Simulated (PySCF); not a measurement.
# Levels of Lr⁶⁶⁺ from EOM-EA-GCCSD

Reference: closed-shell Lr⁶⁷⁺, [Kr]; one electron is added. Calculated with PySCF 2.14, two-component X2C-1e with screened spin-orbit coupling, an even-tempered Gaussian basis (17 s from 5.7 bohr⁻², ratio 2.6; 16 p from 7.4 bohr⁻², ratio 2.6; 11 d from 7.4 bohr⁻², ratio 2.6; 5 f from 7.5 bohr⁻², ratio 2.8); frozen [Ar] 3d10; the 110 highest virtual spinors dropped; of the others 74 kept and the rest restored at second order. No Breit or QED terms. Binding energies in eV.

```csv
level,Koopmans,second order,EOM-CCSD
4d3/2,4630.8,4632.8,4632.7
4d5/2,4521.0,4522.7,4522.6
```

For comparison, the ionisation energy of Lr⁶⁶⁺ is 4630 ± 40 eV (theoretical estimate listed by NIST; NIST Atomic Spectra Database, ionization energies).

Time and hardware: the PySCF run behind this took 6.2 s on one thread of Intel Xeon Platinum 8488C. The host was shared with other jobs. Work shared with other runs, such as the integrals, isn't counted.
